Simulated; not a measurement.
Program: an electronic-structure code. Geometries: PBE0-D4/def2-TZVP. ΔE: electronic, gas phase. CCSD(T)/CBS adds triple-zeta CCSD(T) − MP2 to the extrapolated MP2 energy (def2 sets, frozen cores). This one scheme is used for every species. DFT in def2-TZVPP. Scalar relativity is left out up to krypton. Each species was taken in one conformer, which may not be the lowest.

`C[CH](Cl)[ZnH]` + CH₃OH → `COC(C)Cl` + `[ZnH2]`  (substitution at a C–Zn bond)

`C[CH](Cl)[ZnH]`:

```xyz
9

C    -0.142    0.532    1.044
C     0.320    0.257   -0.369
Cl    2.031   -0.380   -0.337
Zn   -0.576   -1.147   -1.409
H     0.523    1.235    1.556
H    -1.144    0.972    1.019
H    -0.191   -0.378    1.645
H     0.399    1.191   -0.926
H    -1.220   -2.280   -2.223
```

CH₃OH:

Cartesian coordinates in Å:
```
C -0.216 -0.019 -0.282
O 0.459 -0.475 0.868
H -0.811 -0.854 -0.655
H 0.474 0.289 -1.077
H -0.897 0.814 -0.066
H 0.991 0.244 1.213
```

`COC(C)Cl`:

Z-matrix (Å, degrees):
```
C
O 1 1.411
H 1 1.089 2 106.8
H 1 1.097 2 110.9 3 -119.1
H 1 1.094 2 110.9 3 119.4
C 2 1.366 1 114.8 3 174.4
Cl 6 1.837 2 111.2 1 69.1
C 6 1.501 2 109.5 1 -170.5
H 6 1.096 2 111.5 1 -45.0
H 8 1.092 6 109.1 2 61.0
H 8 1.089 6 110.5 2 -178.8
H 8 1.090 6 109.9 2 -58.3
```

`[ZnH2]`:

Z-matrix (Å, degrees):
```
Zn
H 1 1.544
H 1 1.544 2 180.0
```

```json
{"level": "PBE-D4", "ΔE (kJ/mol)": "11.6", "difference from CCSD(T)/CBS": "-8.6"}
{"level": "PBE0-D4", "ΔE (kJ/mol)": "11.9", "difference from CCSD(T)/CBS": "-8.3"}
{"level": "ωB97X-V", "ΔE (kJ/mol)": "6.6", "difference from CCSD(T)/CBS": "-13.6"}
{"level": "ωB97M-V", "ΔE (kJ/mol)": "9.3", "difference from CCSD(T)/CBS": "-10.9"}
{"level": "r2SCAN", "ΔE (kJ/mol)": "8.8", "difference from CCSD(T)/CBS": "-11.4"}
{"level": "SCS-MP2/def2-TZVPP", "ΔE (kJ/mol)": "15.9", "difference from CCSD(T)/CBS": "-4.3"}
{"level": "CCSD(T)/def2-TZVPP", "ΔE (kJ/mol)": "13.3", "difference from CCSD(T)/CBS": "-6.9"}
{"level": "HF/def2-QZVPP", "ΔE (kJ/mol)": "3.5", "difference from CCSD(T)/CBS": "-16.7"}
{"level": "MP2/def2-QZVPP", "ΔE (kJ/mol)": "23.6", "difference from CCSD(T)/CBS": "3.4"}
{"level": "MP2/CBS(def2)", "ΔE (kJ/mol)": "26.2", "difference from CCSD(T)/CBS": "6.0"}
{"level": "CCSD(T)/CBS", "ΔE (kJ/mol)": "20.2", "difference from CCSD(T)/CBS": "0"}
```

Largest T1 diagnostic among the species: 0.016.

In def2-TZVPP, CCSD(T) changes the Hartree–Fock value by +10.7 kJ/mol (the triples alone add −0.5 kJ/mol) and MP2 changes it by +16.7 kJ/mol. The D4 term adds −3.3 kJ/mol with B3LYP and −2.0 kJ/mol with PBE0; it sums over pairs of atoms, weighted by their polarisabilities, and B3LYP, whose exchange is more repulsive, gets the larger term.

B3LYP here is the variant with VWN-RPA as its local correlation; programs differ in this.

CCSD(T)/CBS has its own doubt, a few kJ/mol, so smaller differences from it don't rank the levels.

Wall times of runs on species here (3 to 12 atoms): PBE-D4/def2-TZVPP single point (4 runs), 0.85 to 2.7 s each on 2 to 4 threads; B97M-V/def2-TZVPP single point (3 runs), 1.8 to 9.5 s each on 2 to 4 threads; wB97M-V/def2-TZVPP single point (4 runs), 2.7 to 13 s each on 2 to 4 threads; PBE0-D4/def2-TZVP relaxation (4 runs), 3.4 to 28 s each on 2 to 4 threads; MP2/def2-QZVPP single point, 41 s on 4 threads; CCSD(T)/def2-TZVPP single point (2 runs), 6.5 s to 3.9 min each on 2 to 4 threads. The processor was Arm Neoverse V1 (where recorded). Some hosts were shared, so the times are rough. The program was a development build.
